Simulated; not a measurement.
`OC[SiH2]O` + `CCC=O` → `O=CC[SiH2]O` + ethanol  (formal exchange of groups at the Si–C bond)

Program: an electronic-structure code. Geometries: PBE0-D4/def2-TZVP. ΔE: electronic, gas phase. CBS: MP2 limit from def2 TZ/QZ plus the TZ coupled-cluster correction, frozen cores. Functionals use def2-TZVPP. B3LYP here is the variant with VWN-RPA as its local correlation; programs differ in this. Each species was taken in one conformer, which may not be the lowest.

| level | ΔE (kJ/mol) | difference from CCSD(T)/CBS |
| --- | --- | --- |
| PBE-D4 | -40.8 | -0.3 |
| PBE0-D4 | -42.0 | -1.5 |
| B3LYP-D4 | -40.3 | 0.2 |
| ωB97M-V | -41.0 | -0.5 |
| B2PLYP | -39.9 | 0.6 |
| PBE | -39.1 | 1.4 |
| r2SCAN | -44.5 | -4.0 |
| PBE0 | -40.6 | -0.1 |
| MP2/def2-TZVPP | -43.5 | -3.0 |
| SCS-MP2/def2-TZVPP | -40.0 | 0.5 |
| CCSD/def2-TZVPP | -39.6 | 0.9 |
| MP2/def2-QZVPP | -43.2 | -2.7 |
| SCS-MP2/def2-QZVPP | -39.6 | 0.9 |
| HF/CBS(def2) | -37.3 | 3.2 |
| MP2/CBS(def2) | -43.1 | -2.6 |
| CCSD/CBS(def2) | -39.2 | 1.3 |
| CCSD(T)/CBS | -40.5 | 0 |

Largest T1 diagnostic among the species: 0.014.

In def2-TZVPP, CCSD(T) changes the Hartree–Fock value by −3.3 kJ/mol (the triples alone add −1.3 kJ/mol) and MP2 changes it by −5.9 kJ/mol.

CCSD(T)/CBS has its own doubt, a few kJ/mol and more with outer-core shells, so smaller differences from it don't rank the levels.

Wall times of runs on species here (9 to 11 atoms): PBE-D4/def2-TZVPP single point (4 runs), 1.1 to 3.4 s each; B97M-V/def2-TZVPP single point (3 runs), 3.8 to 12 s each; MP2/def2-QZVPP single point (4 runs), 9 to 26 s each; CCSD(T)/def2-TZVPP single point (4 runs), 30 s to 2.2 min each. They ran on 2 to 4 threads of Arm Neoverse V1 or Arm Neoverse V2 (where recorded). Some hosts were shared, and the program was a development build.
